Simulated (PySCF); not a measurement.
Po⁶²⁺: ionisation energy

Po⁶²⁺ [Ar] 3d4 (5D) → Po⁶³⁺ [Ar] 3d3 (4F), as a difference of total energies. All numbers are calculated (PySCF 2.14, the non-relativistic Hamiltonian (point nucleus), in an uncontracted even-tempered set (16 s from 18 bohr⁻², ratio 2.5; 10 p from 23 bohr⁻², ratio 2.5; 7 d from 23 bohr⁻², ratio 2.5; 4 f from 84 bohr⁻², ratio 2.7; 3 g from 130 bohr⁻², ratio 2.7)). Correlated levels: outer shells: [Ne] frozen; virtual orbitals above 40 to 60 times the deepest correlated orbital energy dropped. The calculations carry no spin-orbit coupling.

```
                method  ionisation energy (eV)
                   UHF                  6751.6
                   LDA                  6749.5
                   PBE                  6748.5
                  PBE0                  6749.7
                r2SCAN                  6748.6
                 M06-L                  6750.7
                  MN15                  6752.0
    MP2 (outer shells)                  6751.3
SCS-MP2 (outer shells)                  6750.7
```

Spin-orbit coupling is strong in these open shells (close to jj coupling). The scalar numbers leave it out and a first-order estimate fails, so it can dominate the gap to the real levels.

The gap to the reference is mostly relativistic.

For comparison: 6856 ± 15 eV (theoretical estimate listed by NIST; NIST Atomic Spectra Database, ionization energies).
